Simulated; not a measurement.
The einsteinium ion Es19+, configuration [Hg] (the NIST ground configuration). Method: Dirac Kohn-Sham, PBE, spin-unpolarised, spherical densities, finite nucleus; Fermi nuclear charge, rms radius 5.85 fm (estimated from 0.836 A^(1/3) + 0.57 fm); computed with a radial shooting solver on a logarithmic mesh with Libxc functionals.

Unscreened Slater integrals over Kohn-Sham orbitals (cm^-1). Large and small components are both included.

| integral | value |
|---|---|
| F0(6s1/2,6s1/2) | 187420 |
| F0(6s1/2,5d5/2) | 214240 |
| G2(6s1/2,5d5/2) | 38828 |
| F0(6s1/2,5d3/2) | 215730 |
| G2(6s1/2,5d3/2) | 35242 |
| F0(6s1/2,5p3/2) | 218780 |
| G1(6s1/2,5p3/2) | 25760 |
| F0(5d5/2,5d5/2) | 275300 |
| F2(5d5/2,5d5/2) | 146480 |
| F4(5d5/2,5d5/2) | 100950 |
| F0(5d5/2,5d3/2) | 279150 |
| F2(5d5/2,5d3/2) | 148230 |
| G2(5d5/2,5d3/2) | 147590 |
| G4(5d5/2,5d3/2) | 101750 |
| F0(5d5/2,5p3/2) | 287090 |
| F2(5d5/2,5p3/2) | 152260 |
| G1(5d5/2,5p3/2) | 192430 |
| G3(5d5/2,5p3/2) | 122490 |
| F0(5d3/2,5d3/2) | 283240 |
| F2(5d3/2,5d3/2) | 150450 |
| F0(5d3/2,5p3/2) | 291640 |
| F2(5d3/2,5p3/2) | 155320 |
| G1(5d3/2,5p3/2) | 197250 |
| G3(5d3/2,5p3/2) | 125760 |
| F0(5p3/2,5p3/2) | 301110 |
| F2(5p3/2,5p3/2) | 162280 |

Cost: the run behind this needed 0.17 s on one thread (processor not recorded).
